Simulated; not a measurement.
Reactions of `Cl[SiH2]S[SiH2]Cl`.

Program: an electronic-structure code. Geometries: PBE0-D4/def2-TZVP. ΔE: electronic, gas phase. CCSD(T)/CBS adds triple-zeta CCSD(T) − MP2 to the extrapolated MP2 energy (def2 sets, frozen cores). This one scheme is used for every species. Functionals use def2-TZVPP. B3LYP here is the variant with VWN-RPA as its local correlation; programs differ in this. Elements past krypton have def2 core potentials. For Ge, I outer-core shells are correlated without core-valence functions, which leaves a few kJ/mol of doubt a bond. Scalar relativity is left out up to krypton. Each species was taken in one conformer, which may not be the lowest.

| reaction | CCSD/CBS(def2) (eV) | B3LYP-D4 (eV) | ωB97X-V (eV) | CCSD(T)/CBS(def2) (eV) |
| --- | --- | --- | --- | --- |
| `Cl[SiH2]S[SiH2]Cl` + H–F → `F[SiH2]S[SiH2]Cl` + HCl | -0.41 | -0.42 | -0.43 | -0.38 |
| `Cl[SiH2]S[SiH2]Cl` + `F[SiH](F)[NH][GeH3]` → `Cl[SiH2][NH][GeH3]` + `F[SiH](F)S[SiH2]Cl` | 0.16 | 0.14 | 0.14 | 0.15 |
| `Cl[SiH2]S[SiH2]Cl` + `NC(S)[SiH2]Cl` → `Cl[SiH2]S[SiH](Cl)Cl` + `NC([SiH3])S` | 0.02 | 0.00 | 0.02 | 0.02 |
| `Cl[SiH2]S[SiH2]Cl` + `CC(N)=O` → `CC(=O)N[SiH2]Cl` + `S[SiH2]Cl` | 0.00 | 0.07 | 0.02 | 0.02 |
| `Cl[SiH2]S[SiH2]Cl` + `C#[C][GeH2][OH]` → `O[SiH2]S[SiH2]Cl` + `C#[C][GeH2][Cl]` | -0.54 | -0.56 | -0.54 | -0.53 |
| `Cl[SiH2]S[SiH2]Cl` + `C=CS` → `C=C(S)[SiH2]Cl` + `S[SiH2]Cl` | 0.62 | 0.62 | 0.62 | 0.62 |
| `Cl[SiH2]S[SiH2]Cl` + HI → `Cl[SiH2]I` + `S[SiH2]Cl` | -0.21 | -0.13 | -0.16 | -0.18 |
| `Cl[SiH2]S[SiH2]Cl` + `C=CN[SiH3]` → `C=CN([SiH3])[SiH2]Cl` + `S[SiH2]Cl` | 0.11 | 0.16 | 0.13 | 0.11 |
| `Cl[SiH2]S[SiH2]Cl` + H₂O → `O[SiH2]S[SiH2]Cl` + HCl | -0.02 | -0.04 | -0.05 | -0.01 |

Largest T1 diagnostic: 0.014, for `CC(N)=O`.

Wall-clock times of runs on species here (2 to 14 atoms): PBE0-D4/def2-TZVPP single point (23 runs), 0.15 to 8.5 s each on 2 to 4 threads, plus one NVIDIA H100 GPU for 3 of the runs; PBE0-D4/def2-TZVP vibrational analysis (14 runs), 0.8 s to 3.3 min each on 2 to 4 threads, plus one NVIDIA H100 GPU for one of the runs. They ran on various AMD EPYC, Arm Neoverse and Intel Xeon processors (where recorded). Some hosts and some GPUs were shared, and the program was a development build.
